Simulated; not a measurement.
Tl III, 79 electrons, occupied as [Xe] 4f14 5d10 6d1 (not the ground configuration).

Method: non-relativistic Kohn-Sham, HCTH/407, spin-polarised, spherical densities, point nucleus; open shells are filled with parallel spins first (spin-orbit coupling, left out, can overturn this in heavy ions); relativity is left out, which matters for an element this heavy; computed with a radial shooting solver on a logarithmic mesh with Libxc functionals.

Energy parts (Ry):
total: -37953.1256
kinetic: 37944.2570
electron-nucleus: -90221.8440
Hartree: 15060.6018
exchange-correlation: -736.1404

Orbitals (lengths in bohr, moments of r in powers of bohr; r(90%) holds 90 % of the orbital's charge):
orbital  occ.  eigenvalue (Ry)  r(90%)   <1/r>       <r^4>      <r^2>
1s up       1        -5659.671  0.0332   80.42   5.490e-07  0.0004668
1s down     1        -5659.671  0.0332   80.42   5.490e-07  0.0004668
2s up       1        -952.6281   0.120   18.96  0.00008786   0.007243
2s down     1        -952.6273   0.120   18.96  0.00008786   0.007243
2p up       3        -917.2102   0.107   19.00  0.00005488   0.005337
2p down     3        -917.2096   0.107   19.00  0.00005488   0.005337
3s up       1        -227.0424   0.288   7.365    0.002959    0.04463
3s down     1        -227.0420   0.288   7.365    0.002959    0.04463
3p up       3        -210.1917   0.280   7.324    0.002605    0.04101
3p down     3        -210.1913   0.280   7.324    0.002605    0.04101
3d up       5        -178.7027   0.254   7.261    0.001719    0.03147
3d down     5        -178.7022   0.254   7.261    0.001719    0.03147
4s up       1        -50.71253   0.619   3.239     0.06421     0.2116
4s down     1        -50.71198   0.619   3.239     0.06421     0.2116
4p up       3        -43.34668   0.631   3.154     0.06860     0.2161
4p down     3        -43.34608   0.631   3.154     0.06860     0.2161
4d up       5        -29.74863   0.656   2.979     0.07927     0.2248
4d down     5        -29.74789   0.656   2.979     0.07926     0.2248
4f up       7        -11.35302   0.722   2.659      0.1199     0.2483
4f down     7        -11.35207   0.722   2.659      0.1199     0.2482
5s up       1         -9.20926    1.39   1.368       1.620      1.060
5s down     1         -9.20524    1.39   1.368       1.621      1.060
5p up       3         -6.78081    1.51   1.260       2.267      1.235
5p down     3         -6.77699    1.51   1.260       2.271      1.235
5d down     5         -2.88916    1.99  0.9883       6.832      2.015
5d up       5         -2.88904    1.97  0.9913       6.646      1.993
6d up       1         -0.72182    6.32  0.2727       697.1      21.94

The highest occupied level is 6d up at -9.821 eV. Summed over all electrons, <r^2> = 59.66 bohr^2, which gives a Langevin (diamagnetic) susceptibility term of -47.2 x 10^-6 cm^3/mol. The density falls to 0.001 e/bohr^3 at r = 4.69 bohr. The electron density at the nucleus is 3.813e+05 e/bohr^3. Spin moment in Bohr magnetons: 1.

Empty levels of this run are not shown, since the potential may be unsettled where no density lies.

The run behind this took 0.42 s on one thread (processor not recorded).
